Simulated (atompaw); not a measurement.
# Scattering properties, PAW (atompaw) potential for Si

```json
{
 "Element": "Si",
 "Generator": "atompaw 4.2.0.5",
 "Type": "PAW",
 "Functional": "LDA (PW92)",
 "Relativity": "scalar-relativistic",
 "Frozen core": "[Ne]",
 "Valence charge": "4",
 "Reference configuration": "3s1.5 3p2.5",
 "Partial waves": "3s (bound): rc 2.35 bohr; 3s channel at -0.5 Ry: rc 2.35 bohr; 3p (bound): rc 2.35 bohr; 3p channel at 0.95 Ry: rc 2.35 bohr; 3d channel at 0.05 Ry: rc 1.95 bohr; 3d channel at 1.1 Ry: rc 2.35 bohr",
 "Local potential": "bessel scheme, radius 2.25 bohr",
 "Core correction": "smooth core density matched at 1.85 bohr",
 "Augmentation charge": "sinc compensation charge, radius 1.80 bohr; PAW radius 2.35 bohr; waves and projectors: custom polynom2 7 10 vanderbiltortho"
}
```

The phase is arctan(r·u′/u) with u = r·R(r), unwrapped; energies in Ry, scanned from -3 to 5 Ry. A pole is an energy at which the radial function vanishes at the test radius. The pseudo phase is shifted by a multiple of π to meet the all-electron one at the reference energy, and phase errors are pseudo minus all-electron; the curves can meet again beyond the range given. Levels narrower than the energy grid can be missing from the lists of poles.

```csv
channel,radius (bohr),reference energy (Ry),"poles, all-electron","poles, pseudo",unbroken range about the reference energy with phases within 0.05 rad,phase error 1 Ry above the reference energy (rad)
s,2.37,-0.83,0.54,0.54,below 3.0,-0.000
p,2.37,-0.33,1.44,1.44,the whole range,+0.000
d,2.37,0.05,2.38,2.39,below 4.4,-0.000
```

Phases in the d channel:

| E (Ry) | all-electron | pseudo |
| --- | --- | --- |
| -3.00 | 1.331 | 1.331 |
| -2.76 | 1.321 | 1.322 |
| -2.52 | 1.311 | 1.311 |
| -2.28 | 1.298 | 1.298 |
| -2.04 | 1.284 | 1.284 |
| -1.80 | 1.267 | 1.267 |
| -1.56 | 1.247 | 1.247 |
| -1.32 | 1.223 | 1.223 |
| -1.08 | 1.193 | 1.193 |
| -0.84 | 1.155 | 1.155 |
| -0.60 | 1.104 | 1.104 |
| -0.36 | 1.034 | 1.034 |
| -0.12 | 0.930 | 0.930 |
| 0.12 | 0.763 | 0.763 |
| 0.36 | 0.474 | 0.474 |
| 0.60 | -0.012 | -0.012 |
| 0.84 | -0.580 | -0.580 |
| 1.08 | -0.976 | -0.976 |
| 1.32 | -1.204 | -1.204 |
| 1.56 | -1.341 | -1.341 |
| 1.80 | -1.433 | -1.433 |
| 2.04 | -1.499 | -1.499 |
| 2.28 | -1.551 | -1.551 |
| 2.52 | -1.595 | -1.594 |
| 2.76 | -1.634 | -1.632 |
| 3.00 | -1.671 | -1.669 |
| 3.24 | -1.709 | -1.704 |
| 3.48 | -1.749 | -1.742 |
| 3.72 | -1.795 | -1.784 |
| 3.96 | -1.851 | -1.834 |
| 4.20 | -1.925 | -1.895 |
| 4.44 | -2.030 | -1.976 |
| 4.68 | -2.196 | -2.091 |
| 4.92 | -2.481 | -2.268 |

Timing: the atompaw run behind this took 2.6 s of wall time on one thread (processor not recorded).
